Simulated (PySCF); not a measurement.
PySCF job for H₅O₄Si, SMILES O[Si](O)(O)[OH2+], charge +1, PBE/def2-TZVP. Geometry: r2SCAN-D4/def2-SVP. The values are those of a single conformer.

```python
import numpy as np
from pyscf import gto, scf, dft, lo
from pyscf.data import radii
from pyscf.prop.polarizability import rks as pol

mol = gto.M(
    atom='''
    O     0.43242802   -0.36992218    1.59110051
    Si    0.19981094   -0.05791696    0.03282824
    O     0.06930793   -1.26069463   -1.03365393
    O     0.87664036    1.32968441   -0.41909270
    O    -1.56881511    0.39607855   -0.16095745
    H     0.26096588   -1.21473056    2.02835148
    H     0.79816374   -1.75885794   -1.42663103
    H     1.58538130    1.76153476    0.07780055
    H    -1.84646976    1.32988494   -0.09954590
    H    -2.07188387   -0.06816288   -0.85874172
    ''',
    basis='def2-TZVP',
    charge=1,
    spin=0,
    max_memory=1600,
    verbose=4,
)
mf = dft.RKS(mol, xc='pbe').density_fit(auxbasis='def2-universal-jkfit')
mf.grids.level = 3
mf.conv_tol = 1e-10
mf.max_cycle = 100
mf.kernel()
mf.analyze()

# [left out here: the lines that compute and print the populations, bond orders and multipoles]
```

Output:

```
PySCF version 2.14.0

[INPUT] verbose = 4
[INPUT] num. atoms = 10
[INPUT] num. electrons = 50
[INPUT] charge = 1
[INPUT] spin (= nelec alpha-beta = 2S) = 0
[INPUT] symmetry False subgroup None
[INPUT] Mole.unit = angstrom
[INPUT] Symbol           X                Y                Z      unit          X                Y                Z       unit  Magmom
[INPUT]  1 O      0.432428020000  -0.369922180000   1.591100510000 AA    0.817170526388  -0.699051607602   3.006744200556 Bohr   0.0
[INPUT]  2 Si     0.199810940000  -0.057916960000   0.032828240000 AA    0.377587953292  -0.109447192367   0.062036382751 Bohr   0.0
[INPUT]  3 O      0.069307930000  -1.260694630000  -1.033653930000 AA    0.130973005961  -2.382367577410  -1.953322835280 Bohr   0.0
[INPUT]  4 O      0.876640360000   1.329684410000  -0.419092700000 AA    1.656610190140   2.512739367004  -0.791970423805 Bohr   0.0
[INPUT]  5 O     -1.568815110000   0.396078550000  -0.160957450000 AA   -2.964630897979   0.748479983315  -0.304165498208 Bohr   0.0
[INPUT]  6 H      0.260965880000  -1.214730560000   2.028351480000 AA    0.493154041056  -2.295508073540   3.833028781556 Bohr   0.0
[INPUT]  7 H      0.798163740000  -1.758857940000  -1.426631030000 AA    1.508310871159  -3.323759798617  -2.695941927506 Bohr   0.0
[INPUT]  8 H      1.585381300000   1.761534760000   0.077800550000 AA    2.995936460007   3.328818255301   0.147021731841 Bohr   0.0
[INPUT]  9 H     -1.846469760000   1.329884940000  -0.099545900000 AA   -3.489322143691   2.513118313784  -0.188114487823 Bohr   0.0
[INPUT] 10 H     -2.071883870000  -0.068162880000  -0.858741720000 AA   -3.915293076204  -0.128809175062  -1.622786662538 Bohr   0.0

nuclear repulsion = 277.37903563704
number of shells = 77
number of NR pGTOs = 287
number of NR cGTOs = 191
basis = def2-TZVP
ecp = {}


******** <class 'pyscf.df.df_jk.DFRKS'> ********
method = DFRKS
initial guess = minao
damping factor = 0
level_shift factor = 0
DIIS = <class 'pyscf.scf.diis.CDIIS'>
[...]
MO #136 energy= 4.658518086065     occ= 0
MO #137 energy= 4.77114446808046   occ= 0
MO #138 energy= 4.78403794363366   occ= 0
MO #139 energy= 4.79579169626702   occ= 0
MO #140 energy= 4.81191143627892   occ= 0
MO #141 energy= 4.82350427757122   occ= 0
MO #142 energy= 4.83509953567606   occ= 0
MO #143 energy= 4.8399256987481    occ= 0
MO #144 energy= 4.86127806703465   occ= 0
MO #145 energy= 4.88421944549275   occ= 0
MO #146 energy= 4.89172228843562   occ= 0
MO #147 energy= 4.92741598250075   occ= 0
MO #148 energy= 4.97442577225294   occ= 0
MO #149 energy= 4.987593885032     occ= 0
MO #150 energy= 5.01677247909064   occ= 0
MO #151 energy= 5.03487330027545   occ= 0
MO #152 energy= 5.07879955745513   occ= 0
MO #153 energy= 5.09034728713385   occ= 0
MO #154 energy= 5.11537032810231   occ= 0
MO #155 energy= 5.14208325496166   occ= 0
MO #156 energy= 5.16197154833424   occ= 0
MO #157 energy= 5.17732451797574   occ= 0
MO #158 energy= 5.23431527703748   occ= 0
MO #159 energy= 5.54354554563496   occ= 0
MO #160 energy= 5.78779098669597   occ= 0
MO #161 energy= 5.84719665810357   occ= 0
MO #162 energy= 5.866863744167     occ= 0
MO #163 energy= 5.92418537683668   occ= 0
MO #164 energy= 5.96982149313759   occ= 0
MO #165 energy= 6.02909149897814   occ= 0
MO #166 energy= 6.0549884846835    occ= 0
MO #167 energy= 6.06454868773195   occ= 0
MO #168 energy= 6.0901054903743    occ= 0
MO #169 energy= 6.12342459261461   occ= 0
MO #170 energy= 6.16699624280013   occ= 0
MO #171 energy= 6.22213319588189   occ= 0
MO #172 energy= 6.23663035238994   occ= 0
MO #173 energy= 6.2709866642812    occ= 0
MO #174 energy= 6.29051287991164   occ= 0
MO #175 energy= 6.32872404992942   occ= 0
MO #176 energy= 6.36582083500992   occ= 0
MO #177 energy= 6.3908398876523    occ= 0
MO #178 energy= 6.41107855889218   occ= 0
MO #179 energy= 6.46366642907426   occ= 0
MO #180 energy= 6.56837511761857   occ= 0
MO #181 energy= 6.6252523306675    occ= 0
MO #182 energy= 6.68643345849614   occ= 0
MO #183 energy= 6.72631085057742   occ= 0
MO #184 energy= 6.76854730746245   occ= 0
MO #185 energy= 6.78794169016756   occ= 0
MO #186 energy= 6.89438273014831   occ= 0
MO #187 energy= 11.5482028719141   occ= 0
MO #188 energy= 42.7549609035072   occ= 0
MO #189 energy= 42.8899265108287   occ= 0
MO #190 energy= 42.9351650463115   occ= 0
MO #191 energy= 42.9659085121884   occ= 0
 ** Mulliken pop on meta-lowdin orthogonal AOs  **
 ** Mulliken pop  **
pop of  0 O 1s            1.99993
pop of  0 O 2s            1.61176
pop of  0 O 3s            0.00285
pop of  0 O 4s            0.00117
pop of  0 O 5s            0.00013
pop of  0 O 2px           1.82794
pop of  0 O 2py           1.60409
pop of  0 O 2pz           1.61452
pop of  0 O 3px           0.00317
pop of  0 O 3py           0.00338
pop of  0 O 3pz           0.00364
pop of  0 O 4px           0.00038
pop of  0 O 4py           0.00054
pop of  0 O 4pz           0.00188
pop of  0 O 3dxy          0.00129
pop of  0 O 3dyz          0.00239
pop of  0 O 3dz^2         0.00477
pop of  0 O 3dxz          0.00251
pop of  0 O 3dx2-y2       0.00246
pop of  0 O 4dxy          0.00011
pop of  0 O 4dyz          0.00029
pop of  0 O 4dz^2         0.00071
pop of  0 O 4dxz          0.00043
pop of  0 O 4dx2-y2       0.00019
pop of  0 O 4f-3          0.00016
pop of  0 O 4f-2          0.00013
pop of  0 O 4f-1          0.00023
pop of  0 O 4f+0          0.00045
pop of  0 O 4f+1          0.00017
pop of  0 O 4f+2          0.00034
pop of  0 O 4f+3          0.00010
pop of  1 Si 1s           1.99998
pop of  1 Si 2s           1.99957
pop of  1 Si 3s           0.70136
pop of  1 Si 4s           0.00755
pop of  1 Si 5s           0.00074
pop of  1 Si 2px          1.99979
pop of  1 Si 2py          1.99981
pop of  1 Si 2pz          1.99981
pop of  1 Si 3px          0.50683
pop of  1 Si 3py          0.52904
pop of  1 Si 3pz          0.53102
pop of  1 Si 4px          0.00653
pop of  1 Si 4py          0.00990
pop of  1 Si 4pz          0.01132
pop of  1 Si 5px          0.00155
pop of  1 Si 5py          0.00325
pop of  1 Si 5pz          0.00360
pop of  1 Si 6px          0.00013
pop of  1 Si 6py          0.00035
pop of  1 Si 6pz          0.00040
pop of  1 Si 3dxy         0.01289
pop of  1 Si 3dyz         0.01300
pop of  1 Si 3dz^2        0.01443
pop of  1 Si 3dxz         0.01686
pop of  1 Si 3dx2-y2      0.01592
pop of  1 Si 4dxy         0.00319
pop of  1 Si 4dyz         0.00544
pop of  1 Si 4dz^2        0.00566
pop of  1 Si 4dxz         0.00323
pop of  1 Si 4dx2-y2      0.00391
pop of  1 Si 4f-3         0.00099
pop of  1 Si 4f-2         0.00066
pop of  1 Si 4f-1         0.00171
pop of  1 Si 4f+0         0.00164
pop of  1 Si 4f+1         0.00055
pop of  1 Si 4f+2         0.00060
pop of  1 Si 4f+3         0.00085
pop of  2 O 1s            1.99993
pop of  2 O 2s            1.60715
pop of  2 O 3s            0.00266
pop of  2 O 4s            0.00119
pop of  2 O 5s            0.00012
pop of  2 O 2px           1.68207
pop of  2 O 2py           1.66948
pop of  2 O 2pz           1.72105
pop of  2 O 3px           0.00325
pop of  2 O 3py           0.00335
pop of  2 O 3pz           0.00369
pop of  2 O 4px           0.00058
pop of  2 O 4py           0.00124
pop of  2 O 4pz           0.00104
pop of  2 O 3dxy          0.00252
pop of  2 O 3dyz          0.00338
pop of  2 O 3dz^2         0.00180
pop of  2 O 3dxz          0.00196
pop of  2 O 3dx2-y2       0.00243
pop of  2 O 4dxy          0.00023
pop of  2 O 4dyz          0.00058
pop of  2 O 4dz^2         0.00028
pop of  2 O 4dxz          0.00018
pop of  2 O 4dx2-y2       0.00029
pop of  2 O 4f-3          0.00022
pop of  2 O 4f-2          0.00047
pop of  2 O 4f-1          0.00033
pop of  2 O 4f+0          0.00022
pop of  2 O 4f+1          0.00002
pop of  2 O 4f+2          0.00029
pop of  2 O 4f+3          0.00006
pop of  3 O 1s            1.99993
pop of  3 O 2s            1.61323
pop of  3 O 3s            0.00273
pop of  3 O 4s            0.00113
pop of  3 O 5s            0.00012
pop of  3 O 2px           1.63860
pop of  3 O 2py           1.64230
pop of  3 O 2pz           1.77383
pop of  3 O 3px           0.00379
pop of  3 O 3py           0.00371
pop of  3 O 3pz           0.00285
pop of  3 O 4px           0.00064
pop of  3 O 4py           0.00143
pop of  3 O 4pz           0.00061
pop of  3 O 3dxy          0.00235
pop of  3 O 3dyz          0.00325
pop of  3 O 3dz^2         0.00237
pop of  3 O 3dxz          0.00337
pop of  3 O 3dx2-y2       0.00218
pop of  3 O 4dxy          0.00037
pop of  3 O 4dyz          0.00041
pop of  3 O 4dz^2         0.00030
pop of  3 O 4dxz          0.00029
pop of  3 O 4dx2-y2       0.00037
pop of  3 O 4f-3          0.00041
pop of  3 O 4f-2          0.00042
pop of  3 O 4f-1          0.00008
pop of  3 O 4f+0          0.00021
pop of  3 O 4f+1          0.00007
pop of  3 O 4f+2          0.00006
pop of  3 O 4f+3          0.00029
pop of  4 O 1s            1.99993
pop of  4 O 2s            1.55256
pop of  4 O 3s            0.00222
pop of  4 O 4s            0.00106
pop of  4 O 5s            0.00009
pop of  4 O 2px           1.66124
pop of  4 O 2py           1.50204
pop of  4 O 2pz           1.76520
pop of  4 O 3px           0.00268
pop of  4 O 3py           0.00471
pop of  4 O 3pz           0.00297
pop of  4 O 4px           0.00138
pop of  4 O 4py           0.00066
pop of  4 O 4pz           0.00049
pop of  4 O 3dxy          0.00095
pop of  4 O 3dyz          0.00150
pop of  4 O 3dz^2         0.00217
pop of  4 O 3dxz          0.00198
pop of  4 O 3dx2-y2       0.00226
pop of  4 O 4dxy          0.00017
pop of  4 O 4dyz          0.00013
pop of  4 O 4dz^2         0.00021
pop of  4 O 4dxz          0.00019
pop of  4 O 4dx2-y2       0.00030
pop of  4 O 4f-3          0.00018
pop of  4 O 4f-2          0.00026
pop of  4 O 4f-1          0.00039
pop of  4 O 4f+0          0.00013
pop of  4 O 4f+1          0.00026
pop of  4 O 4f+2          0.00010
pop of  4 O 4f+3          0.00023
pop of  5 H 1s            0.58900
pop of  5 H 2s            0.00766
pop of  5 H 3s            0.00711
pop of  5 H 2px           0.00113
pop of  5 H 2py           0.00086
pop of  5 H 2pz           0.00094
pop of  6 H 1s            0.58575
pop of  6 H 2s            0.00764
pop of  6 H 3s            0.00727
pop of  6 H 2px           0.00094
pop of  6 H 2py           0.00090
pop of  6 H 2pz           0.00101
pop of  7 H 1s            0.58609
pop of  7 H 2s            0.00781
pop of  7 H 3s            0.00709
pop of  7 H 2px           0.00090
pop of  7 H 2py           0.00094
pop of  7 H 2pz           0.00111
pop of  8 H 1s            0.56145
pop of  8 H 2s            0.00817
pop of  8 H 3s            0.00782
pop of  8 H 2px           0.00040
pop of  8 H 2py           0.00073
pop of  8 H 2pz           0.00081
pop of  9 H 1s            0.56010
pop of  9 H 2s            0.00795
pop of  9 H 3s            0.00774
pop of  9 H 2px           0.00059
pop of  9 H 2py           0.00052
pop of  9 H 2pz           0.00097
 [note: PySCF takes these on meta-Lowdin orbitals]
 ** Mulliken atomic charges  **
charge of    0O =     -0.69213
charge of    1Si =      1.58590
charge of    2O =     -0.71207
charge of    3O =     -0.70169
charge of    4O =     -0.50862
charge of    5H =      0.39330
charge of    6H =      0.39648
charge of    7H =      0.39606
charge of    8H =      0.42062
charge of    9H =      0.42214

WARN: System has nonzero charge 1; the dipole moment is origin-dependent.
Location of origin: [0. 0. 0.]

Dipole moment(X, Y, Z, Debye): -2.11006, -0.04638, -0.45869
Mulliken charges [-0.3929  0.7095 -0.4444 -0.4106 -0.3807  0.3619  0.3708  0.3682  0.4075
  0.4106] spin [0. 0. 0. 0. 0. 0. 0. 0. 0. 0.]
lowdin charges [-0.0044 -0.2303 -0.0222 -0.0103  0.1407  0.2129  0.215   0.2168  0.2396
  0.2422] spin [0. 0. 0. 0. 0. 0. 0. 0. 0. 0.]
meta_lowdin charges [-0.6921  1.5859 -0.7121 -0.7017 -0.5086  0.3933  0.3965  0.3961  0.4206
  0.4221] spin [0. 0. 0. 0. 0. 0. 0. 0. 0. 0.]
IAO charges [-0.7447  1.697  -0.763  -0.7563 -0.5606  0.4129  0.4159  0.4157  0.4412
  0.4421] spin [0. 0. 0. 0. 0. 0. 0. 0. 0. 0.]
bond order O1-Si2: Mayer 1.415, Wiberg (Lowdin) 1.831
bond order Si2-O3: Mayer 1.344, Wiberg (Lowdin) 1.793
bond order Si2-O4: Mayer 1.393, Wiberg (Lowdin) 1.808
bond order Si2-O5: Mayer 0.681, Wiberg (Lowdin) 1.001
bond order O1-H6: Mayer 0.844, Wiberg (Lowdin) 0.985
bond order Si2-H6: Mayer 0.036, Wiberg (Lowdin) 0.106
bond order Si2-H7: Mayer 0.033, Wiberg (Lowdin) 0.102
bond order O3-H7: Mayer 0.844, Wiberg (Lowdin) 0.987
bond order Si2-H8: Mayer 0.036, Wiberg (Lowdin) 0.107
bond order O4-H8: Mayer 0.841, Wiberg (Lowdin) 0.982
bond order O5-H9: Mayer 0.823, Wiberg (Lowdin) 0.968
bond order O5-H10: Mayer 0.817, Wiberg (Lowdin) 0.961
dipole / D [-2.1101 -0.0464 -0.4587] traceless quadrupole (Buckingham) / D A [[ 8.353  -5.8983  3.2095]
 [-5.8983  0.6092  0.3467]
 [ 3.2095  0.3467 -8.9623]]
ESP charges [-0.5864  0.9393 -0.6112 -0.6105 -0.5728  0.4671  0.4783  0.4895  0.5054
  0.5014]
Isotropic polarizability 35.583476816
Polarizability anisotropy 2.28093400285
 [note: both in bohr^3. PySCF forms this anisotropy from the diagonal elements alone, so it depends on the axes; the off-diagonal elements (xy 0.58, xz 1.38, yz 0.60) make the rotation-invariant anisotropy larger]
```

The calculation finished and met its thresholds.
